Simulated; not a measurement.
Results of a calculation; reference values are marked as such.
All-electron atom: Ra XLIII in [Kr] 4d9.5 4f0.5 (fractional occupations, a model configuration). Level of theory: Dirac Kohn-Sham, PBEsol, spin-unpolarised, spherical densities, finite nucleus; open shells are shared between the two j in proportion to 2j + 1; Fermi nuclear charge, rms radius 5.7211 fm (a radial shooting solver on a logarithmic mesh with Libxc functionals).

Radial electron density D(r) = 4 pi r^2 rho(r):

| r (bohr) | D(r) (e/bohr) |
|---|---|
| 0.001676 | 35.62 |
| 0.002131 | 47.55 |
| 0.002709 | 62.08 |
| 0.003444 | 78.83 |
| 0.004413 | 97.30 |
| 0.00561 | 114.2 |
| 0.007132 | 127.1 |
| 0.009067 | 133.2 |
| 0.01153 | 131.1 |
| 0.01465 | 123.4 |
| 0.01863 | 117.6 |
| 0.02368 | 122.8 |
| 0.0301 | 141.7 |
| 0.03827 | 163.2 |
| 0.04865 | 167.5 |
| 0.06185 | 150.1 |
| 0.07862 | 135.9 |
| 0.09995 | 147.2 |
| 0.1271 | 156.3 |
| 0.1615 | 121.8 |
| 0.207 | 74.37 |
| 0.2631 | 71.13 |
| 0.3345 | 74.66 |
| 0.4252 | 44.53 |
| 0.5406 | 12.60 |
| 0.6872 | 1.502 |
| 0.8736 | 0.06352 |
| 1.111 | 0.0007445 |

D(r) has 4 maxima, at r = 0.00959, 0.0449, 0.121, 0.309 bohr, and minima at 0.0192, 0.0799, 0.235 bohr, inside which lie 2.05, 11.06, 29.24 electrons.

Time and hardware: the run behind this took 0.16 s on one thread (processor not recorded).
